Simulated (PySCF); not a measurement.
Run record: geometry optimisation, `[BH3-][N+]#CCC#N`.

Method: PBE0-D3(BJ)/def2-SVP geometry optimisation, gas phase (PySCF 2.14.0). Start geometry: GFN2-xTB. The input is one job of a driver script: a line of settings, then coordinates in Å.

Command:
```bash
OMP_NUM_THREADS=1 python probes_run.py task.json out
```

Input:
```
{"job": {"xc": "PBE0", "basis": "def2-SVP", "d3": "d3bj", "grid": 1, "shake": 0.01, "kind": "geom"}, "charge": 0, "multiplicity": 1}
B      2.336450    -0.048380     0.154380
N      0.865550    -0.158760     0.037390
C     -0.290910    -0.281880    -0.046860
C     -1.671140    -0.402580    -0.144420
C     -2.285340     0.847580    -0.583380
N     -2.741210     1.848070    -0.915300
H      2.589660    -0.316200     1.275130
H      2.787820    -0.773100    -0.654600
H      2.547310     1.122990    -0.082050
H     -2.129180    -0.677640     0.844700
H     -1.970910    -1.185940    -0.860720
```

Q: What does the run print?

A: 
```
step   0  E = -251.11970790  max force = 0.089257
step   1  E = -251.12581503  max force = 0.014024
step   2  E = -251.12654512  max force = 0.007393
step   3  E = -251.12706592  max force = 0.003933
step   4  E = -251.12714243  max force = 0.002469
step   5  E = -251.12716195  max force = 0.000565
step   6  E = -251.12716436  max force = 0.000240
optimisation converged
```

Energies in Eh; «max force» is the largest Cartesian gradient component in Eh/bohr.

Q: Give the first gradient maximum in eV/Å.

A: With 1 Eh/bohr = 51.422 eV/Å, 4.590 eV/Å.

Q: How much energy does the optimisation release, in kJ/mol?

A: E(step 0) − E(last step) = 0.007456 Eh, which is 19.6 kJ/mol.

Summary of the converged run: final energy -251.12716 Eh after 6 steps; dipole 5.85 D.

Q: Where do the atoms end?

A: 0.089 Å rms from the input after alignment:
```
atom  x, y, z in Å
B1     2.3863   -0.1300    0.1682
N2     0.8669   -0.1716    0.0419
C3    -0.2786   -0.2123   -0.0514
C4    -1.7291   -0.3051   -0.1575
C5    -2.3540    0.9442   -0.5881
N6    -2.8678    1.9213   -0.9274
H7     2.6275   -0.4685    1.3183
H8     2.8051   -0.9210   -0.6652
H9     2.7043    1.0264   -0.0668
H10   -2.1401   -0.6023    0.8228
H11   -1.9841   -1.1079   -0.8708
```

Hardware: Arm Neoverse N1, one thread, no GPU, shared host with 64 logical CPUs at a one-minute load of 61. Cost: 47 s, 0.44 GiB resident at most.
Labels such as C1 count atoms from 1, the log's own numbers from 0.
